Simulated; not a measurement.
`C[N]([AlH2])[AlH2]` + `CCNC` → `CC[N](C)[AlH2]` + `C[NH][AlH2]` at 298.15 K and 1 bar (ligand exchange at the Al–N bond).

Calculated with an electronic-structure code (gas phase, PBE0-D4/def2-TZVP geometries, no zero-point term in ΔE). CCSD(T)/CBS is the MP2 limit (def2-TZVPP, def2-QZVPP) plus CCSD(T) − MP2 in def2-TZVPP, frozen cores. One conformer a species, not always the lowest.

| species | CCSD(T)/CBS energy (Eh) | H − E (kJ/mol) | S (J/(mol·K)) |
| --- | --- | --- | --- |
| `C[N]([AlH2])[AlH2]` | -581.02164 | 208.7 | 354.4 |
| `CCNC` | -174.26710 | 335.0 | 303.0 |
| `CC[N](C)[AlH2]` | -416.90182 | 349.0 | 347.1 |
| `C[NH][AlH2]` | -338.38977 | 194.1 | 292.2 |

H − E and S are ideal-gas, rigid-rotor, harmonic terms from PBE0-D4/def2-TZVP, for one conformer and one mirror image of each species. 1 Eh = 2625.50 kJ/mol, R = 8.31446 J/(mol·K).

**Question.** By hand: ΔE, ΔH, ΔS and ΔG.

**Answer.** ΔE = (-416.90182) + (-338.38977) − (-581.02164) − (-174.26710) = -0.00285 Eh = -7.5 kJ/mol. Δ(H − E) = 349.0 + 194.1 − 208.7 − 335.0 = -0.6, so ΔH = -8.1 kJ/mol. ΔS = 347.1 + 292.2 − 354.4 − 303.0 = -18.1 J/(mol·K). ΔG = -8.1 − 298.15 × (-18.1)/1000 = -2.7 kJ/mol.

**Question.** By hand: the equilibrium constant, and the temperature at which ΔG would vanish if ΔH and ΔS stayed fixed.

**Answer.** log₁₀ K = −ΔG/(RT ln 10) = 0.5. ΔG = 0 at ΔH/ΔS = 448 K, though so small a ΔH makes that figure unsure.

TΔS isn't small against ΔH here. The sign of ΔG lies within the doubt. A doubt of 5 kJ/mol in ΔE shifts log₁₀ K by 0.9 here. Other conformers and mirror images would add mixing entropy, several J/(mol·K) or more a flexible species. Modes under 60 cm⁻¹, often nearly free rotors, make the harmonic entropy too high. These are equilibria of isolated gas molecules and say nothing of rates. Largest T1 diagnostic: 0.012 (customary marks: 0.02 for closed shells, 0.045 for open ones).

Wall times of runs on species here (9 to 15 atoms): PBE0-D4/def2-TZVPP single point (4 runs), 2.3 to 4.8 s each; PBE0-D4/def2-TZVP relaxation (4 runs), 15 to 32 s each; MP2/def2-QZVPP single point (4 runs), 12 to 34 s each; PBE0-D4/def2-TZVP vibrational analysis (4 runs), 86 s to 3.5 min each; CCSD(T)/def2-TZVPP single point (4 runs), 20 s to 8.3 min each. They ran on 2 to 4 threads of Arm Neoverse V1 (where recorded). Some hosts were shared with other jobs. The program was a development build.
